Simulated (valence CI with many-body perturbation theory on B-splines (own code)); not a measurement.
# Cm81+: calculated level list

Method: valence CI with perturbative core correlation (CI+MBPT): five valence electrons over a frozen Dirac-Fock core [Ne], radial functions for each j: 11 s, 11 p, 10 d, 8 f, 5 g, 2 h, with the one-electron correlation potential Σ1, the two-electron term Σ2, the three-electron term Σ3, Breit, model QED; selected CI, second order for the rest, scaled by the run's own slope (own B-spline code, finite nucleus).

The last digits are not significant, and no measured levels were compared; by estimate large intervals hold to a few tenths of a per cent, small ones and those within an open d or f shell to about a per cent. Among the levels kept, up to 3400 cm⁻¹ of a level comes from second order outside the variational space, and about a tenth of that is noise between levels of different J, which matters for small intervals.

Levels 46 to 90 of 175, with energies above the lowest level, (3s^2 3p1/2^2 3p3/2) J=3/2. "Leading %" is the weight of the configuration and term that name the level; weights of strongly mixed levels are sums over their largest components and can fall short. In the jj column 3d3/2^4 stands for four electrons in 3d with j = 3/2. Lifetimes count E1, E2, E3, M1 and M2 decay at the calculated energies, and are blank where another channel may lead or the interval is too uncertain; long ones can be off by a factor of two.

```tsv
No.	Configuration	Term	J	E (eV)	Leading %	Lifetime	g	Leading jj
46	3s2 3p 3d2	4G°	5/2	2208.9	16	265 fs	1.040	3s^2 3p1/2 3d3/2 3d5/2 (74 %)
47	3s2 3p 3d2	4D°	3/2	2214.8	42	510 fs	1.130	3s^2 3p1/2 3d3/2 3d5/2 (96 %)
48	3s2 3p 3d2	2H°	9/2	2218.9	56	831 fs	0.992	3s^2 3p1/2 3d3/2 3d5/2 (99 %)
49	3s2 3p 3d2	4P°	1/2	2219.6	46	652 fs	1.711	3s^2 3p1/2 3d3/2 3d5/2 (94 %)
50	3s 3p2 3d2	4P	1/2	2236.9	43	5.58 ps	2.110	3s 3p1/2^2 3d3/2^2 (99 %)
51	3s2 3p 3d2	4F°	5/2	2275.1	14	17.5 fs	1.135	3s^2 3p1/2 3d3/2 3d5/2 (72 %)
52	3s2 3p 3d2	2F°	7/2	2277.6	41	20.7 fs	1.101	3s^2 3p1/2 3d3/2 3d5/2 (82 %)
53	3s2 3p 3d2	2P°	3/2	2287.7	22	17.5 fs	1.300	3s^2 3p1/2 3d3/2 3d5/2 (77 %)
54	3s 3p2 3d2	4F	7/2	2476.1	29	879 fs	1.195	3s 3p1/2^2 3d3/2 3d5/2 (99 %)
55	3s 3p2 3d2	4F	5/2	2480.9	24	835 fs	1.149	3s 3p1/2^2 3d3/2 3d5/2 (99 %)
56	3s 3p2 3d2	4P	3/2	2491.3	30	786 fs	1.538	3s 3p1/2^2 3d3/2 3d5/2 (100 %)
57	3s2 3p 3d2	4D°	7/2	2496.4	40	380 fs	1.229	3s^2 3p1/2 3d5/2^2 (98 %)
58	3s 3p2 3d2	2G	9/2	2500.3	30	782 fs	1.149	3s 3p1/2^2 3d3/2 3d5/2 (99 %)
59	3s2 3p 3d2	2G°	9/2	2501.4	36	464 fs	1.112	3s^2 3p1/2 3d5/2^2 (99 %)
60	3s 3p2 3d2	2F	5/2	2504.2	25	789 fs	1.099	3s 3p1/2^2 3d3/2 3d5/2 (99 %)
61	3s2 3p 3d2	2P°	3/2	2511.8	29	356 fs	1.299	3s^2 3p1/2 3d5/2^2 (98 %)
62	3s 3p2 3d2	2G	7/2	2512.3	34	780 fs	0.925	3s 3p1/2^2 3d3/2 3d5/2 (100 %)
63	3s2 3p 3d2	2F°	5/2	2514.5	39	396 fs	1.075	3s^2 3p1/2 3d5/2^2 (99 %)
64	3s 3p2 3d2	2P	3/2	2515.9	22	771 fs	1.094	3s 3p1/2^2 3d3/2 3d5/2 (99 %)
65	3s 3p2 3d2	2P	1/2	2524.2	34	729 fs	1.268	3s 3p1/2^2 3d3/2 3d5/2 (99 %)
66	3s2 3p 3d2	2P°	1/2	2550.1	70	338 fs	0.632	3s^2 3p1/2 3d5/2^2 (98 %)
67	3s2 3p3	2P°	3/2	2580.1	50	11.2 ps	1.303	3s^2 3p3/2^3 (99 %)
68	3s 3p2 3d2	4F	9/2	2766.2	34	468 fs	1.260	3s 3p1/2^2 3d5/2^2 (99 %)
69	3s 3p2 3d2	4P	5/2	2786.7	23	413 fs	1.337	3s 3p1/2^2 3d5/2^2 (99 %)
70	3s 3p2 3d2	2F	7/2	2795.5	26	450 fs	1.081	3s 3p1/2^2 3d5/2^2 (99 %)
71	3s 3p2 3d2	2D	3/2	2803.9	27	401 fs	1.044	3s 3p1/2^2 3d5/2^2 (99 %)
72	3s 3p4	4P	3/2	2818.7	66	96.7 fs	1.471	3s 3p1/2 3p3/2^3 (83 %)
73	3s 3p2 3d2	4P	1/2	2830.0	42	359 fs	1.967	3s 3p1/2^2 3d5/2^2 (99 %)
74	3s 3p4	2D	5/2	2847.4	59	89.6 fs	1.284	3s 3p1/2 3p3/2^3 (85 %)
75	3s 3p4	2P	1/2	2870.9	39	62.5 fs	1.464	3s 3p1/2 3p3/2^3 (60 %)
76	3s 3p4	2P	3/2	2875.1	32	38.4 fs	1.171	3s 3p1/2 3p3/2^3 (70 %)
77	3s2 3p2 3d	2F	7/2	2914.8	41	50.6 fs	1.082	3s^2 3p3/2^2 3d3/2 (99 %)
78	3s2 3p2 3d	2D	5/2	2921.5	25	29.6 fs	1.143	3s^2 3p3/2^2 3d3/2 (86 %)
79	3s2 3p2 3d	4D	3/2	2932.8	23	23.0 fs	1.127	3s^2 3p3/2^2 3d3/2 (75 %)
80	3s2 3p2 3d	4P	1/2	2937.6	33	15.6 fs	1.647	3s^2 3p3/2^2 3d3/2 (61 %)
81	3s2 3p2 3d	2D	3/2	2951.8	52	22.4 fs	0.823	3s^2 3p3/2^2 3d3/2 (78 %)
82	3s 3p3 3d	6D°	3/2	3100.5	30	196 fs	1.253	3s 3p1/2 3p3/2^2 3d3/2 (88 %)
83	3s 3p3 3d	6D°	1/2	3111.7	47	134 fs	2.155	3s 3p1/2 3p3/2^2 3d3/2 (98 %)
84	3s 3p3 3d	4F°	5/2	3115.8	36	161 fs	1.193	3s 3p1/2 3p3/2^2 3d3/2 (96 %)
85	3s 3p3 3d	4G°	7/2	3132.1	37	105 fs	1.156	3s 3p1/2 3p3/2^2 3d3/2 (99 %)
86	3s2 3p2 3d	2F	7/2	3148.9	50	17.2 ps	1.230	3s^2 3p3/2^2 3d5/2 (99 %)
87	3s2 3p2 3d	4F	9/2	3150.7	65	20.4 ps	1.233	3s^2 3p3/2^2 3d5/2 (99 %)
88	3s 3p3 3d	2G°	9/2	3151.0	49	126 fs	1.134	3s 3p1/2 3p3/2^2 3d3/2 (99 %)
89	3p5	2P°	3/2	3151.6	39	57.2 fs	1.226	3s 3p1/2 3p3/2^2 3d3/2 (55 %)
90	3s 3p3 3d	4F°	3/2	3163.2	36	47.0 fs	0.892	3s 3p1/2 3p3/2^2 3d3/2 (83 %)
```

Cost: the calculation behind this took 2.4 min of wall time on one thread of Arm Neoverse V1. The host was shared with other jobs, which can slow a run.
